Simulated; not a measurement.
A CCSD(T) single point on `C[O][W]([CH3])(=[NH])=[NH]`.

```yaml
crystal:
  periodic: [false, false, false]
  atoms:
    - {symbol: C, position_ang: [-0.742773, -0.924764, 2.254985]}
    - {symbol: O, position_ang: [-0.705505, -0.823179, 0.857745]}
    - {symbol: W, position_ang: [-0.161706, 0.397052, -0.463409]}
    - {symbol: C, position_ang: [1.307563, -0.508378, -1.702894]}
    - {symbol: N, position_ang: [0.657012, 1.787595, 0.222446]}
    - {symbol: N, position_ang: [-1.446683, 0.825505, -1.573860]}
    - {symbol: H, position_ang: [-1.759870, -0.742500, 2.614331]}
    - {symbol: H, position_ang: [-0.448701, -1.937237, 2.544587]}
    - {symbol: H, position_ang: [-0.062890, -0.207787, 2.725447]}
    - {symbol: H, position_ang: [1.646177, 0.174459, -2.483898]}
    - {symbol: H, position_ang: [0.883387, -1.395865, -2.181505]}
    - {symbol: H, position_ang: [2.172219, -0.798017, -1.098661]}
    - {symbol: H, position_ang: [0.791951, 2.778250, 0.352171]}
    - {symbol: H, position_ang: [-2.130171, 1.374866, -2.067484]}
basis:
  gaussian: {orbitals: def2-SVP}
correlation: {method: ccsd_t}
```

```sh
$ dft run in.yaml --threads 4 --pin off --events-out ev --progress --plain --max-ram 11315MiB
```

The program prints (abridged):

```
Functional definition: HF
1439 factors; integrals over basis functions are off by at most 1.3e-3 eV
mean field evaluation 1: about -8980.4729 eV, gradient 6.4e1 eV
mean field evaluation 2: about -8980.7032 eV, gradient 6.5e1 eV
mean field evaluation 4: about -8989.1603 eV, gradient 1.0e1 eV
mean field evaluation 8: about -8989.4419 eV, gradient 9.2e-1 eV
mean field evaluation 16: about -8989.4456 eV, gradient 2.4e-6 eV
mean field -8989.44557015 eV, -330.3560314380 hartree, gradient 2.4e-6 eV, S^2 0.000000; 0 other end points of the search recorded, 0 dependent functions left out
5 core orbitals not correlated: weight in the atoms' cores, before any rotation towards them, 1.000 or more for the frozen orbitals, at most 0.000 for the correlated occupied ones
reference -8989.44557015 eV, -330.3560314380 hartree; 23, 23 occupied and 114, 114 virtual orbitals, 1439 factors
second order -32.79050420 eV of doubles, -0.00000000 eV of singles
cycle   1  -30.82145095 eV  change     2.0e0 eV  update   2.5e-1
cycle   2  -32.18461657 eV  change    -1.4e0 eV  update   1.3e-1
cycle   3  -32.56584736 eV  change   -3.8e-1 eV  update   3.5e-2
cycle   4  -32.57261915 eV  change   -6.8e-3 eV  update   1.2e-2
cycle   5  -32.56736374 eV  change    5.3e-3 eV  update   3.5e-3
cycle   6  -32.56993236 eV  change   -2.6e-3 eV  update   1.5e-3
cycle   7  -32.56907566 eV  change    8.6e-4 eV  update   6.1e-4
cycle   8  -32.56871446 eV  change    3.6e-4 eV  update   2.4e-4
cycle   9  -32.56882470 eV  change   -1.1e-4 eV  update   8.5e-5
cycle  10  -32.56882083 eV  change    3.9e-6 eV  update   3.5e-5
perturbative correction -1.46982271 eV, -0.0540149885 hartree
Total energy: -9023.48421370 eV, -331.6069285162 hartree
```

Run time 34 s (4 threads of an AMD EPYC 7R43 on a shared host); peak host memory 1.4 GiB.

The correlation energy is -34.039 eV, 4.3 % of it from (T); the T1 diagnostic reads 0.0191.
